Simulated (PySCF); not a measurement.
Isomers of C5H16N2Si2, mass 160.085 u with the commonest isotopes. Theory: PBE0-D3(BJ)/def2-SVP geometry optimisation, gas phase in PySCF 2.14.0. One conformer each, none proved a minimum here; rigid rotors.

**Question.** Order these by rotational constant B, largest first.
A. `[NH2:1][Si@@H:2]([CH2:3][SiH3:4])[N:5]1[CH2:6][CH2:7][CH2:8][CH2:9]1` with H–N1–Si2–C3 -62° and 94°, N1–Si2–C3–Si4 -33°, N1–Si2–N5–C6 50°, Si2–N5–C6–C7 116°, N5–C6–C7–C8 24°, C6–C7–C8–C9 -1°, C7–C8–C9–N5 -23°
B. `[CH3:1][CH2:2][CH2:3][Si@H:4]1[NH:5][Si@H:6]([CH2:7][CH3:8])[NH:9]1` with C1–C2–C3–Si4 180°, C2–C3–Si4–N5 66°, N5–Si6–C7–C8 -163°
C. `[CH3:1][C@@H:2]1[CH2:3][SiH2:4][NH:5][Si@H:6]1[N:7]([CH3:8])[CH3:9]` with N5–Si6–N7–C8 49°, C1–C2–C3–Si4 -165°, C2–C3–Si4–N5 29°, C3–Si4–N5–Si6 -9°, Si4–N5–Si6–N7 -132°
D. `[CH3:1][N:2]([CH2:3][CH:4]1[CH2:5][CH2:6]1)[SiH2:7][NH:8][SiH3:9]` with C1–N2–C3–C4 -77°, N2–C3–C4–C5 -85°, C1–N2–Si7–N8 69°, N2–Si7–N8–Si9 -100°
E. `[CH3:1][CH2:2][C:3]([CH3:4])([CH3:5])[N:6]1[SiH2:7][NH:8][SiH2:9]1` with C1–C2–C3–C4 -179°, C2–C3–N6–Si7 49°

**Answer.** E (905.1 MHz), C (844.3 MHz), D (655.0 MHz), A (580.5 MHz), B (444.2 MHz).

**Question.** Order these by rotational constant C, largest first.
A. `[CH3:1][N:2]([CH2:3][CH:4]1[CH2:5][CH2:6]1)[SiH2:7][NH:8][SiH3:9]` with C1–N2–C3–C4 -77°, N2–C3–C4–C5 -85°, C1–N2–Si7–N8 69°, N2–Si7–N8–Si9 -100°
B. `[CH3:1][CH2:2][C:3]([CH3:4])([CH3:5])[N:6]1[SiH2:7][NH:8][SiH2:9]1` with C1–C2–C3–C4 -179°, C2–C3–N6–Si7 49°
C. `[CH3:1][CH2:2][CH2:3][Si@H:4]1[NH:5][Si@H:6]([CH2:7][CH3:8])[NH:9]1` with C1–C2–C3–Si4 180°, C2–C3–Si4–N5 66°, N5–Si6–C7–C8 -163°
D. `[NH2:1][Si@@H:2]([CH2:3][SiH3:4])[N:5]1[CH2:6][CH2:7][CH2:8][CH2:9]1` with H–N1–Si2–C3 -62° and 94°, N1–Si2–C3–Si4 -33°, N1–Si2–N5–C6 50°, Si2–N5–C6–C7 116°, N5–C6–C7–C8 24°, C6–C7–C8–C9 -1°, C7–C8–C9–N5 -23°
E. `[CH3:1][C@@H:2]1[CH2:3][SiH2:4][NH:5][Si@H:6]1[N:7]([CH3:8])[CH3:9]` with N5–Si6–N7–C8 49°, C1–C2–C3–Si4 -165°, C2–C3–Si4–N5 29°, C3–Si4–N5–Si6 -9°, Si4–N5–Si6–N7 -132°

**Answer.** B (809.2 MHz), E (658.5 MHz), A (553.5 MHz), D (505.0 MHz), C (430.2 MHz).

**Question.** Order these by dipole moment, smallest first.
A. `[CH3:1][C@@H:2]1[CH2:3][SiH2:4][NH:5][Si@H:6]1[N:7]([CH3:8])[CH3:9]` with N5–Si6–N7–C8 49°, C1–C2–C3–Si4 -165°, C2–C3–Si4–N5 29°, C3–Si4–N5–Si6 -9°, Si4–N5–Si6–N7 -132°
B. `[CH3:1][N:2]([CH2:3][CH:4]1[CH2:5][CH2:6]1)[SiH2:7][NH:8][SiH3:9]` with C1–N2–C3–C4 -77°, N2–C3–C4–C5 -85°, C1–N2–Si7–N8 69°, N2–Si7–N8–Si9 -100°
C. `[CH3:1][CH2:2][C:3]([CH3:4])([CH3:5])[N:6]1[SiH2:7][NH:8][SiH2:9]1` with C1–C2–C3–C4 -179°, C2–C3–N6–Si7 49°

**Answer.** C (0.13 D), A (0.94 D), B (1.70 D).

```tsv
SMILES	point group	Ia (u·Å²)	Ib (u·Å²)	Ic (u·Å²)	κ	μa (D)	μb (D)	μc (D)
C[C@@H]1C[SiH2]N[Si@H]1N(C)C	C1	300.90	598.58	767.43	-0.64	0.89	0.15	0.28
CCC(C)(C)N1[SiH2]N[SiH2]1	C1	306.67	558.37	624.51	-0.77	0.03	0.01	0.13
CN(CC1CC1)[SiH2]N[SiH3]	C1	308.77	771.60	913.06	-0.81	1.43	0.54	0.73
N[Si@@H](C[SiH3])N1CCCC1	C1	196.51	870.61	1000.81	-0.93	0.87	0.18	0.53
CCC[Si@H]1N[Si@H](CC)N1	C1	120.18	1137.73	1174.76	-0.99	0.02	0.04	0.02
```

Run times: 5 timed runs behind this (PBE0-D3(BJ)/def2-SVP geometry optimisation; inputs of 25 atoms) needed 4.5 to 17 min of wall time each (median 7.8 min), on one thread of various AMD EPYC and Arm Neoverse processors. The hosts were shared, so the times are rough.
